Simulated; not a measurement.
C2H4FNO2Si (`CO[SiH](F)N=C=O`): the same geometry under several functionals.

```yaml
crystal:
  periodic: [false, false, false]
  atoms:
    - {symbol: C, position_ang: [-1.879900, 0.060483, -0.002867]}
    - {symbol: O, position_ang: [-0.926300, -0.982989, 0.037693]}
    - {symbol: Si, position_ang: [0.631129, -0.893576, -0.358877]}
    - {symbol: F, position_ang: [0.810232, -0.671031, -1.922187]}
    - {symbol: N, position_ang: [1.349863, 0.446820, 0.401629]}
    - {symbol: C, position_ang: [2.210052, 1.200038, 0.751868]}
    - {symbol: O, position_ang: [3.014985, 1.954173, 1.116833]}
    - {symbol: H, position_ang: [-1.503288, 0.959464, 0.493837]}
    - {symbol: H, position_ang: [-2.774438, -0.281832, 0.517543]}
    - {symbol: H, position_ang: [-2.142472, 0.305585, -1.035329]}
    - {symbol: H, position_ang: [1.275736, -2.154037, 0.020557]}
basis:
  gaussian: {orbitals: def2-TZVPP}
hamiltonian: {xc: pbe, dispersion: d4}
output: {forces: true, orbitals: {seedname: orbitals}}
```

```sh
$ dft run in.yaml --threads 2 --pin off --events-out ev --progress --plain --max-ram 32768MiB --backend cuda --devices 0, --max-vram 18GiB
```

It prints (some lines left out):

```
Functional definition: PBE
1497 factors; their error is unknown
mean field evaluation 1: about -18296.1527 eV, gradient 9.3e1 eV
mean field evaluation 2: about -18260.8689 eV, gradient 1.6e2 eV
mean field evaluation 4: about -18310.7139 eV, gradient 1.8e1 eV
mean field evaluation 8: about -18311.2455 eV, gradient 2.3e-1 eV
mean field evaluation 16: about -18311.2147 eV, gradient 6.4e-3 eV
mean field -18311.21473646 eV, -672.9247297779 hartree, gradient 4.1e-5 eV, S^2 0.000000; 0 other end points of the search recorded, 0 dependent functions left out
reference -18311.21478195 eV, -672.9247314494 hartree; 31, 31 occupied and 253, 253 virtual orbitals, 1497 factors
Total energy: -18311.45911876 eV, -672.9337106615 hartree
Atom 0 at    -1.879900     0.060483    -0.002867 Å, force    -0.145444     0.158288    -0.004793 eV/Å
Atom 1 at    -0.926300    -0.982989     0.037693 Å, force    -0.221724    -0.435934     0.178401 eV/Å
Atom 2 at     0.631129    -0.893576    -0.358877 Å, force     0.258955    -0.134816     0.277539 eV/Å
Atom 3 at     0.810232    -0.671031    -1.922187 Å, force     0.093787     0.078742    -0.677738 eV/Å
Atom 4 at     1.349863     0.446820     0.401629 Å, force    -0.700179    -0.498359    -0.191512 eV/Å
Atom 5 at     2.210052     1.200038     0.751868 Å, force    -0.159082    -0.200426    -0.109980 eV/Å
Atom 6 at     3.014985     1.954173     1.116833 Å, force     1.031456     0.972768     0.472695 eV/Å
Atom 7 at    -1.503288     0.959464     0.493837 Å, force     0.062098     0.208550     0.103733 eV/Å
Atom 8 at    -2.774438    -0.281832     0.517543 Å, force    -0.205462    -0.057845     0.110253 eV/Å
Atom 9 at    -2.142472     0.305585    -1.035329 Å, force    -0.074423     0.070480    -0.217477 eV/Å
Atom 10 at     1.275736    -2.154037     0.020557 Å, force     0.060018    -0.161448     0.058878 eV/Å
Dipole moment:    -0.344505    -0.044930     0.072078 e Å
```

It took 12 s on 2 threads of an AMD EPYC 7R13 on a shared host and a share of an NVIDIA H100 80 GB, with 0.82 GiB of host memory at the peak.

With the line `hamiltonian: {xc: {name: PBE-QIDH}}` and no forces (abridged; 12 s):

```
Functional definition: PBE-QIDH
mean field evaluation 16: about -18294.7927 eV, gradient 5.1e-4 eV
mean field -18294.79274979 eV, -672.3212328989 hartree, gradient 1.9e-6 eV, S^2 0.000000
11 core orbitals not correlated: weight in the atoms' cores, before any rotation towards them, 1.000 or more for the frozen orbitals, at most 0.000 for the correlated occupied ones
second order -40.69295420 eV of doubles, -0.00000000 eV of singles
Total energy: -18308.35708060 eV, -672.8197128619 hartree
```

Changing it to `hamiltonian: {xc: {name: LC-wPBE}}` and no forces (abridged; 5.5 s):

```
Functional definition: LC-wPBE
mean field evaluation 16: about -18317.6190 eV, gradient 1.6e-4 eV
mean field -18317.61902692 eV, -673.1600831112 hartree, gradient 6.7e-5 eV, S^2 0.000000
Total energy: -18317.61902693 eV, -673.1600831115 hartree
```

The same input with `hamiltonian: {xc: {name: B2PLYP}}` and no forces (abridged; 33 s):

```
Functional definition: B2PLYP
mean field evaluation 16: about -18304.7477 eV, gradient 6.4e-4 eV
mean field -18304.74769907 eV, -672.6870705372 hartree, gradient 3.5e-6 eV, S^2 0.000000
11 core orbitals not correlated: weight in the atoms' cores, before any rotation towards them, 1.000 or more for the frozen orbitals, at most 0.000 for the correlated occupied ones
second order -43.84954335 eV of doubles, -0.00000000 eV of singles
Total energy: -18316.58725980 eV, -673.1221663689 hartree
```

With the line `hamiltonian: {xc: {name: CAM-B3LYP}, dispersion: d4}` and no forces (abridged; 4.5 s):

```
Functional definition: CAM-B3LYP
mean field evaluation 16: about -18323.2769 eV, gradient 4.6e-4 eV
mean field -18323.27692516 eV, -673.3680070364 hartree, gradient 5.6e-5 eV, S^2 0.000000
Total energy: -18323.48687851 eV, -673.3757226798 hartree
```

With the line `hamiltonian: {xc: {name: BHLYP}, dispersion: d4}` and no forces (abridged; 6.5 s):

```
Functional definition: BHLYP
mean field evaluation 16: about -18321.6072 eV, gradient 1.7e-4 eV
mean field -18321.60720565 eV, -673.3066459762 hartree, gradient 4.5e-5 eV, S^2 0.000000
Total energy: -18321.89792723 eV, -673.3173297971 hartree
```
